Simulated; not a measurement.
The numbers below are computed, except where a source is named.
Ionisation of the radium ion Ra76+, [Ne] 3s2, to Ra77+, [Ne] 3s1, under several functionals. Dirac Kohn-Sham, spin-unpolarised, spherical densities, point nucleus; a radial shooting solver on a logarithmic mesh with Libxc functionals. Known Delta-SCF values: PBE 10767.5 eV. What does exchange-only PBE give, and what is its highest occupied eigenvalue?

Answer. 10766.5 eV by Delta-SCF; the 3s1/2 eigenvalue is -10688.8 eV. NIST: 10720 eV (theoretical).

Beside tabulated values, note that spin-unpolarised runs miss the spin-polarisation part of the exchange energy of open shells.

Timing: 10 timed runs behind this took 0.06 to 0.08 s of wall time each (median 0.07 s), on one thread (processor not recorded).
